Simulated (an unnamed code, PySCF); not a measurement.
prop-1-ynylcyclopropane (C6H8), SMILES CC#CC1CC1. Atoms are numbered in the order given.

```xyz
14

C      2.9658    -0.3173     0.4392
C      1.5700    -0.1533     0.0469
C      0.4100    -0.0172    -0.2830
C     -0.9692     0.1446    -0.6727
C     -1.9316     0.9248     0.2075
C     -2.0741    -0.5636     0.0937
H      3.6007    -0.5385    -0.4349
H      3.0881    -1.1474     1.1550
H      3.3631     0.5947     0.9155
H     -1.1292     0.2425    -1.7525
H     -1.5297     1.3346     1.1373
H     -2.6651     1.5620    -0.2937
H     -1.7703    -1.1772     0.9452
H     -2.9073    -0.9680    -0.4872
```
Charge 0, spin multiplicity 1.

The structure is a stationary point at B3LYP-D3(BJ)/def2-SVP.

Two levels are set side by side: PBE-D3(BJ)/def2-SVP (unnamed code) and B3LYP-D3(BJ)/def2-SVP (unnamed code). Each level has its own optimised geometry; the coordinates shown are those of the second. Frequencies come from the Hessian of PySCF at each geometry. Differences are taken from unrounded values.

```
quantity                            B3LYP-D3(BJ)
----------------------------------  ------------
mean bond length (Å)                       1.245
bond C1–C2 (Å)                             1.459
bond C2–C3 (Å)                             1.214
bond C3–C4 (Å)                             1.442
bond C4–C5 (Å)                             1.520
bond C4–C6 (Å)                             1.520
bond C5–C6 (Å)                             1.500
bond C1–H7 (Å)                             1.103
bond C1–H8 (Å)                             1.103
bond C1–H9 (Å)                             1.103
bond C4–H10 (Å)                            1.096
bond C5–H11 (Å)                            1.093
bond C5–H12 (Å)                            1.093
bond C6–H13 (Å)                            1.093
bond C6–H14 (Å)                            1.093
highest harmonic wavenumber (cm⁻¹)          3231
mean harmonic wavenumber (cm⁻¹)             1443
zero-point energy (kcal/mol)               74.27
```

**Question.** What does PBE-D3(BJ) give, and how far is it from B3LYP-D3(BJ)? (An estimate is asked for; the answer gives what the named calculation found.)

**Answer.** 
```
quantity                            PBE-D3(BJ)  PBE-D3(BJ) minus B3LYP-D3(BJ)
----------------------------------  ----------  -----------------------------
mean bond length (Å)                     1.251                          0.006
bond C1–C2 (Å)                           1.457                         -0.002
bond C2–C3 (Å)                           1.226                          0.012
bond C3–C4 (Å)                           1.441                         -0.001
bond C4–C5 (Å)                           1.526                          0.006
bond C4–C6 (Å)                           1.526                          0.006
bond C5–C6 (Å)                           1.503                          0.003
bond C1–H7 (Å)                           1.111                          0.008
bond C1–H8 (Å)                           1.111                          0.008
bond C1–H9 (Å)                           1.111                          0.008
bond C4–H10 (Å)                          1.104                          0.008
bond C5–H11 (Å)                          1.100                          0.008
bond C5–H12 (Å)                          1.101                          0.008
bond C6–H13 (Å)                          1.100                          0.008
bond C6–H14 (Å)                          1.101                          0.008
highest harmonic wavenumber (cm⁻¹)        3172                            -58
mean harmonic wavenumber (cm⁻¹)           1405                            -38
zero-point energy (kcal/mol)             72.31                          -1.96
```

Exact exchange shortens and stiffens bonds; PBE has none. Differences between two approximate levels are no errors against the true value.
